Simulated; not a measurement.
Program: an electronic-structure code.

Input file:

```yaml
crystal:
  periodic: [false, false, false]
  atoms:
    - { symbol: Al, position_ang: [0.006128, -0.085647, 0.010102] }
    - { symbol: O, position_ang: [0.050308, -0.329208, 1.664892] }
    - { symbol: Si, position_ang: [-1.297968, -0.507251, 2.63796] }
    - { symbol: H, position_ang: [-2.187491, -1.546027, 2.166116] }
    - { symbol: H, position_ang: [-0.862319, -0.852013, 3.96681] }
    - { symbol: H, position_ang: [-2.075854, 0.709182, 2.713711] }
    - { symbol: F, position_ang: [1.416833, 0.162147, -0.747462] }
    - { symbol: O, position_ang: [-1.403447, -0.091792, -0.932253] }
    - { symbol: H, position_ang: [-2.17839, -0.286792, -0.303376] }
basis:
  gaussian: { orbitals: STO-3G }
hamiltonian:
  xc: cam_b3lyp
md:
  timestep: 0.25
  n_steps: 25
  ensemble: npt_langevin
  temperature: 2000.0
  initial_velocities: maxwell_boltzmann
  seed: 136432
  friction: 0.02
  pressure: 1.0
```

Run as:

```bash
$ dft run input.yaml --threads 1 --pin off --max-ram 2048MiB --backend cpu --events-out ev --progress --plain --runs-dir out
```

Question: What happens when this is run?

Answer: The input was rejected before any iteration.

```
Error: invalid value for `basis.gaussian`: such a run doesn't read md.pressure; remove what it names
```

Timing: the CAM-B3LYP/STO-3G dynamics run behind this (9 atoms in its input) lasted 0.02 s of wall time on one thread of AMD EPYC 9B45 (Zen 5). The host was shared with other jobs. The program was a development build.
